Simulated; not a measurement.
The plutonium ion Pu21+, configuration [Xe] 4f14 5d5.

All-electron calculation, scalar-relativistic Kohn-Sham, LB94 model potential, spin-polarised, spherical densities, finite nucleus; open shells are filled with parallel spins first (spin-orbit coupling, left out, can overturn this in heavy ions); Fermi nuclear charge, rms radius 5.8948 fm. Program: a radial shooting solver on a logarithmic mesh with Libxc functionals.

Energy parts (hartree):
kinetic: 34940.4926
electron-nucleus: -73477.2204
Hartree: 9612.6405
(The LB94 potential has no energy functional, so no total or exchange-correlation energy is given.)

Orbitals (lengths in bohr, moments of r in powers of bohr):
| orbital | occ. | eigenvalue (hartree) | <r^4> |
|---|---|---|---|
| 1s up | 1 | -4521.554 | 1.737e-07 |
| 1s down | 1 | -4521.557 | 1.737e-07 |
| 2s up | 1 | -867.9320 | 0.00002350 |
| 2s down | 1 | -867.9160 | 0.00002350 |
| 2p up | 3 | -719.4338 | 0.00002182 |
| 2p down | 3 | -719.4214 | 0.00002182 |
| 3s up | 1 | -234.1936 | 0.0008257 |
| 3s down | 1 | -234.1734 | 0.0008257 |
| 3p up | 3 | -193.1684 | 0.0009977 |
| 3p down | 3 | -193.1488 | 0.0009976 |
| 3d up | 5 | -158.6281 | 0.0007710 |
| 3d down | 5 | -158.5932 | 0.0007711 |
| 4s up | 1 | -73.31566 | 0.01643 |
| 4s down | 1 | -73.27149 | 0.01648 |
| 4p up | 3 | -59.91538 | 0.02283 |
| 4p down | 3 | -59.88429 | 0.02291 |
| 4d up | 5 | -46.78211 | 0.02803 |
| 4d down | 5 | -46.75913 | 0.02814 |
| 4f up | 7 | -33.03986 | 0.02963 |
| 4f down | 7 | -33.02401 | 0.02972 |
| 5s up | 1 | -29.14249 | 0.2513 |
| 5s down | 1 | -29.13769 | 0.2478 |
| 5p up | 3 | -24.66056 | 0.3783 |
| 5p down | 3 | -24.61428 | 0.3728 |
| 5d up | 5 | -19.94807 | 0.5831 |
| 5d down | 0 | -19.86809 | 0.5755 |
| 6s up | 0 | -15.69332 | 2.338 |
| 6s down | 0 | -15.59581 | 2.357 |
| 6p up | 0 | -13.82318 | 3.364 |
| 6p down | 0 | -13.74374 | 3.400 |

The highest occupied level is 5d up at -542.81 eV. The electron density at the nucleus is 8.036e+06 e/bohr^3 (large components only). The density falls to 0.001 e/bohr^3 at r = 1.73 bohr. The spin density at the nucleus is -74.8 e/bohr^3 (1s 3.3, 2s -36.3, 3s 37.5, 4s 37.3, 5s -116.5). For comparison, the ionisation energy in NIST's Atomic Spectra Database is 532 eV (theoretical). In exact Kohn-Sham theory the highest level is minus the ionisation energy; the functional's error, spin-orbit coupling or QED terms that a run lacks, the filling of open shells and the uncertainty of a tabulated value can all part the two. Summed over all electrons, <r^2> = 11.80 bohr^2, which gives a Langevin (diamagnetic) susceptibility term of -9.35 x 10^-6 cm^3/mol.

Timing: the run behind this took 0.56 s on one thread (processor not recorded).
